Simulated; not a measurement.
Values are calculated unless marked as measured or tabulated.
The vanadium ion V15+, 8 electrons, occupied as [He] 2s2 2p4. Level of theory: scalar-relativistic Kohn-Sham, r2SCAN, spin-polarised, spherical densities, finite nucleus; open shells are filled with parallel spins first; meta-GGA in the generalised Kohn-Sham scheme; Fermi nuclear charge, rms radius 3.6002 fm (a radial shooting solver on a logarithmic mesh with Libxc functionals).

Normalised radial functions P(r) = r R(r), r in bohr:

r,3s up
0.005934,0.1769
0.008237,0.2311
0.01153,0.2967
0.01613,0.3676
0.02239,0.4302
0.03133,0.4644
0.04384,0.4316
0.06086,0.2916
0.08517,0.0076
0.1182,-0.3765
0.1654,-0.7241
0.2315,-0.7424
0.3214,-0.2191
0.4497,0.6971
0.6293,1.3099
0.8736,1.1362
1.222,0.4923
1.697,0.0961
2.375,0.0060

3s up (empty): eigenvalue -420.85 eV, 2 radial nodes at r = 0.0858, 0.350 bohr, <r> = 0.731 bohr, 90 % of the charge inside 1.06 bohr.

The run behind this needed 0.08 s (wall time) on one thread (processor not recorded).
